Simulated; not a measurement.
A geometry optimisation was started from the structure below. [disilazane]+ (intended: bonds 1 H–N, 6 H–Si, 2 N–Si), torsions set: Si1-N2-Si3-H8 = 60 deg, H4-Si1-N2-Si3 = 60 deg.

```xyz
10

Si     1.1065     0.3307     1.0673
N     -0.3278     0.5021     0.1134
Si    -1.0234    -0.5834    -1.0417
H      2.2008     0.1855     0.1069
H      1.2290     1.5420     1.8738
H      1.0503    -0.8461     1.9440
H     -0.6366     1.4555     0.0120
H     -1.3702    -1.8791    -0.4440
H     -0.0007    -0.7671    -2.0720
H     -2.2278     0.0600    -1.5595
```
Charge +1, spin multiplicity 2.

Does this structure survive relaxation with PBE0/def2-TZVP, unrestricted, and what comes out?

After 18 energy evaluations the energy has fallen by 34.84 kJ/mol and the intended bonds are there. The end point (C2v): probably a shallow saddle point (49i cm⁻¹; another run reaches a lower structure with the same bonds). The set torsions now read 1, 122°. The lowest imaginary mode moves mainly H5, H9, H4, H10, H6. The symmetry of the start probably held the run here.
Followed downhill from there, the structure relaxes by a further 0.24 kJ/mol and now the bonds are those of the previous point (now against before: another conformation, H–Si–N–Si torsions 16/103/140° against 0/1/121/122°). The end point (C2): minimum. The set torsions now read -16, 103°.

Final geometry:
```xyz
10

Si     1.0603     0.3422     1.2194
N      0.0272     0.5364    -0.2601
Si    -1.0763    -0.6578    -1.0663
H      2.3994     0.1693     0.5948
H      0.9245     1.6165     1.9533
H      0.5517    -0.8645     1.8937
H      0.0737     1.4564    -0.7060
H     -0.6961    -1.9709    -0.5181
H     -0.8648    -0.4597    -2.5144
H     -2.3993    -0.1646    -0.5977
```

At the end point <S²> = 0.76. Bonds are judged by distance (1.2 times the sum of covalent radii, 1.32 for bridging hydrogen, 1.5 where pieces are held stiffly; atoms across a flat four-ring of two O, N, S or halogen bridges, and doubly bridged s-block atoms, are not joined).
